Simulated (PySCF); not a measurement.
Ga(Me)(Vi)(NMe2), SMILES [N](C)(C)[Ga]([CH3])[CH]=C (C5H12GaN) (GFN2-xTB optimised geometry):

```
19

Ga     0.192     0.391     0.000
C      2.233     0.391     0.000
H      2.630     0.042    -0.957
H      2.633    -0.255     0.785
H      2.606     1.405     0.167
C     -0.918     2.089     0.000
C     -2.098     2.230    -0.592
H     -0.469     2.970     0.462
H     -2.633     3.172    -0.614
H     -2.590     1.402    -1.085
N     -0.678    -1.245    -0.002
C     -2.094    -1.442     0.240
C      0.017    -2.497    -0.227
H     -2.594    -1.882    -0.634
H     -2.257    -2.114     1.093
H     -2.555    -0.479     0.467
H     -0.085    -3.172     0.633
H     -0.376    -3.018    -1.111
H      1.079    -2.294    -0.388
```

Computed with PBE0/def2-SVP (PySCF).

Problem. What are the frontier orbital energies and the dipole moment?

Solution. HOMO-2 -7.78 eV, HOMO-1 -7.49 eV, HOMO -5.96 eV, LUMO -0.65 eV, LUMO+1 0.89 eV; dipole moment 0.25 D.

On the same geometry PBE/def2-SVP run with PySCF 2.14.0 gives HOMO-2 -6.59 eV, HOMO-1 -6.21 eV, HOMO -4.76 eV, LUMO -1.47 eV, LUMO+1 0.01 eV; dipole moment 0.42 D.

Meta-Löwdin charges at PBE0/def2-SVP: Ga1 0.53, C2 -0.51, H3 0.11, H4 0.11, H5 0.11, C6 -0.28, C7 -0.20, H8 0.10, H9 0.10, H10 0.10, N11 -0.34, C12 -0.18, C13 -0.18, H14 0.08, H15 0.09, H16 0.10, H17 0.08, H18 0.08, H19 0.10.
